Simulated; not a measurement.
Reaction (ligand exchange at the Hf–N bond): `C[NH][Hf]([F])([F])[F]` + HCl → `[F][Hf]([F])([F])[Cl]` + CH₃NH₂

Isolated molecules relaxed with PBE0-D4/def2-TZVP; ΔE leaves out vibrations. CCSD(T)/CBS adds triple-zeta CCSD(T) − MP2 to the extrapolated MP2 energy (def2 sets, frozen cores). This one scheme is used for every species. DFT in def2-TZVPP. def2 core potentials past Kr. For Hf outer-core shells are correlated without core-valence functions, which leaves a few kJ/mol of doubt a bond. Each species was taken in one conformer, which may not be the lowest.

| level | ΔE (kcal/mol) |
| --- | --- |
| revPBE-D4 | -21.3 |
| BLYP | -21.9 |
| PBE0 | -22.9 |
| MP2/CBS(def2) | -21.6 |

Problem. What does CCSD(T)/CBS give? (Estimate.)

Solution. Computed: -21.5 kcal/mol. The listed levels differ from it by 0.2, -0.4, -1.4, -0.1 kcal/mol.

Largest T1 diagnostic among the species: 0.016.

In def2-TZVPP, CCSD(T) changes the Hartree–Fock value by +5.2 kcal/mol (the triples alone add +0.3 kcal/mol) and MP2 changes it by +5.0 kcal/mol. The D4 term adds +0.9 kcal/mol with B3LYP and +0.5 kcal/mol with PBE0; it sums over pairs of atoms, weighted by their polarisabilities, and B3LYP, whose exchange is more repulsive, gets the larger term.

B3LYP here is the variant with VWN-RPA as its local correlation; programs differ in this.

CCSD(T)/CBS has its own doubt, a few kJ/mol and more with outer-core shells, so smaller differences from it don't rank the levels.

Wall-clock times of runs on species here (2 to 10 atoms): revPBE-D4/def2-TZVPP single point (4 runs), 0.2 to 2.5 s each; PBE0-D4/def2-TZVPP single point (4 runs), 0.2 to 3.4 s each; PBE0-D4/def2-TZVP relaxation (4 runs), 0.65 to 79 s each; CCSD(T)/def2-TZVPP single point (4 runs), 0.25 s to 9 min each. They ran on 2 to 4 threads of Arm Neoverse V2 (where recorded). Some hosts were shared with other jobs. The program was a development build.
